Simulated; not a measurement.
The numbers below are computed, except where a source is named.
Pt52+, 26 electrons, occupied as [Ne] 3s2 3p5 3d8 4f1 (not the ground configuration).

Code: a radial shooting solver on a logarithmic mesh with Libxc functionals. Model: Dirac Kohn-Sham, exchange-only LDA, spin-unpolarised, spherical densities, point nucleus; open shells fill j = l - 1/2 first.

Energy parts (eV):
total: -438275.97
kinetic: 508865.39
electron-nucleus: -1011724.83
Hartree: 70689.33
exchange: -6105.87

Orbitals (lengths in bohr, moments of r in powers of bohr; r(90%) holds 90 % of the orbital's charge):
orbital  occ.  eigenvalue (eV)  <1/r>  r(90%)      <r>
1s1/2       2        -81430.46  93.97  0.0313  0.01715
2s1/2       2        -16820.41  23.14   0.112  0.07144
2p1/2       2        -16276.37  23.08  0.0979  0.05882
2p3/2       4        -14533.04  18.94   0.109  0.06715
3s1/2       2        -6056.398  8.794   0.265   0.1807
3p1/2       2        -5824.603  8.710   0.256   0.1705
3p3/2       3        -5410.209  7.626   0.274   0.1842
3d3/2       4        -5044.770  7.507   0.245   0.1592
3d5/2       4        -4952.497  7.257   0.251   0.1634
4f5/2       1        -2453.583  3.598   0.463   0.3163
4f7/2       0        -2442.615  3.565   0.466   0.3187

The highest occupied level is 4f5/2 at -2453.6 eV. Summed over all electrons, <r^2> = 0.6579 bohr^2, which gives a Langevin (diamagnetic) susceptibility term of -0.521 x 10^-6 cm^3/mol.

Timing: the calculation behind this took 0.08 s of wall time on one thread (processor not recorded).
